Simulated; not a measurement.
Yb III, configuration [Xe] 4f14 (the NIST ground configuration).

All-electron calculation, scalar-relativistic Kohn-Sham, SCAN, spin-polarised, spherical densities, finite nucleus; meta-GGA in the generalised Kohn-Sham scheme; Fermi nuclear charge, rms radius 5.3108 fm. Program: a radial shooting solver on a logarithmic mesh with Libxc functionals.

Energy parts (Ry):
| part | energy |
|---|---|
| total | -28119.1207 |
| kinetic | 30637.5222 |
| electron-nucleus | -69140.5174 |
| Hartree | 10971.2580 |
| exchange-correlation | -587.3835 |

Orbitals (lengths in bohr, moments of r in powers of bohr; r(90%) holds 90 % of the orbital's charge):
[
 {"orbital": "1s", "occ.": "2", "eigenvalue (Ry)": "-4507.329", "<r^4>": "7.565e-07", "<r>": "0.01966", "r(90%)": "0.0357"},
 {"orbital": "2s", "occ.": "2", "eigenvalue (Ry)": "-766.3465", "<r^4>": "0.0001161", "<r>": "0.08329", "r(90%)": "0.129"},
 {"orbital": "2p", "occ.": "6", "eigenvalue (Ry)": "-675.2630", "<r^4>": "0.00008927", "<r>": "0.07414", "r(90%)": "0.121"},
 {"orbital": "3s", "occ.": "2", "eigenvalue (Ry)": "-174.3427", "<r^4>": "0.004325", "<r>": "0.2164", "r(90%)": "0.317"},
 {"orbital": "3p", "occ.": "6", "eigenvalue (Ry)": "-146.6995", "<r^4>": "0.004606", "<r>": "0.2161", "r(90%)": "0.323"},
 {"orbital": "3d", "occ.": "10", "eigenvalue (Ry)": "-113.0246", "<r^4>": "0.003608", "<r>": "0.1962", "r(90%)": "0.305"},
 {"orbital": "4s", "occ.": "2", "eigenvalue (Ry)": "-35.50869", "<r^4>": "0.1049", "<r>": "0.4878", "r(90%)": "0.700"},
 {"orbital": "4p", "occ.": "6", "eigenvalue (Ry)": "-26.39476", "<r^4>": "0.1396", "<r>": "0.5180", "r(90%)": "0.753"},
 {"orbital": "4d", "occ.": "10", "eigenvalue (Ry)": "-14.36657", "<r^4>": "0.2177", "<r>": "0.5603", "r(90%)": "0.843"},
 {"orbital": "5s", "occ.": "2", "eigenvalue (Ry)": "-5.18348", "<r^4>": "4.045", "<r>": "1.206", "r(90%)": "1.75"},
 {"orbital": "5p", "occ.": "6", "eigenvalue (Ry)": "-3.12266", "<r^4>": "8.768", "<r>": "1.439", "r(90%)": "2.13"},
 {"orbital": "4f", "occ.": "14", "eigenvalue (Ry)": "-1.29815", "<r^4>": "2.283", "<r>": "0.7775", "r(90%)": "1.36"}
]

The highest occupied level is 4f at -17.662 eV. The electron density at the nucleus is 1.085e+06 e/bohr^3 (large components only).

Empty levels of this run are not shown, since the potential may be unsettled where no density lies.

Cost: the run behind this took 0.28 s of wall time on one thread (processor not recorded).
